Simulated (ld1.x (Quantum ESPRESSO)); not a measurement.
# calcium (Ca): RRKJ pseudisation with PBEsol, scalar-relativistic reference atom.

ld1.x (Quantum ESPRESSO) 7.5 input, shortened:

```
&input
   title='Ca', zed=20., rel=1, dft='PBESOL', iswitch=3,
   config='[Ar] 3d0 4s2 4p0'
 /
 &inputp
   pseudotype=2, tm=.false., rho0=0.01, lloc=-1, rcloc=2.00,
   nlcc=.true., rcore=1.05
 /
3
4S  1  0   2.00   0.00  2.95  2.95  0.0
3P  2  1   6.00   0.00  1.90  1.90  0.0
3D  3  2   0.00   0.00  2.75  2.75  0.0
 &test
   configts(1)='3p6 3d0 4s2 4p0'
 /
```

(1) Is a potential produced?

Answers

(1) No. ld1.x (Quantum ESPRESSO) 7.5 stopped with "compute_chi: n is too large": the Bessel-function wave could not be built (negative determinant in compute_phi), and the routine for χ then failed on it.

Time and hardware: the calculation behind this lasted 0.72 s of wall time on one thread (processor not recorded).
